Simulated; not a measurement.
Ar3+, configuration [Ne] 3s2 3p3. Method: scalar-relativistic Kohn-Sham, BLYP, spin-polarised, spherical densities, point nucleus; open shells are filled with parallel spins first; computed with a radial shooting solver on a logarithmic mesh with Libxc functionals.

Unscreened Slater integrals over Kohn-Sham orbitals (eV). They are taken over the spin-up orbitals.

| integral | value |
|---|---|
| F0(3p,3p) | 17.703 |
| F2(3p,3p) | 9.0193 |
| F0(3p,3s) | 18.339 |
| G1(3p,3s) | 12.280 |
| F0(3p,2p) | 23.935 |
| F2(3p,2p) | 4.5324 |
| G0(3p,2p) | 1.8435 |
| G2(3p,2p) | 1.8712 |
| F0(3p,2s) | 23.576 |
| G1(3p,2s) | 1.4147 |
| F0(3s,3s) | 19.058 |
| F0(3s,2p) | 25.227 |
| G1(3s,2p) | 2.0528 |
| F0(3s,2s) | 24.941 |
| G0(3s,2s) | 1.6420 |
| F0(2p,2p) | 66.380 |
| F2(2p,2p) | 30.876 |
| F0(2p,2s) | 62.287 |
| G1(2p,2s) | 36.648 |
| F0(2s,2s) | 59.589 |

Derived for the open shells (J is the average intra-shell exchange parameter used in DFT+U). 3p: J = F2/5 = 1.804 eV.

Cost: the run behind this needed 0.13 s on one thread of Intel Xeon Platinum 8375C. The host was shared, so the time is rough.
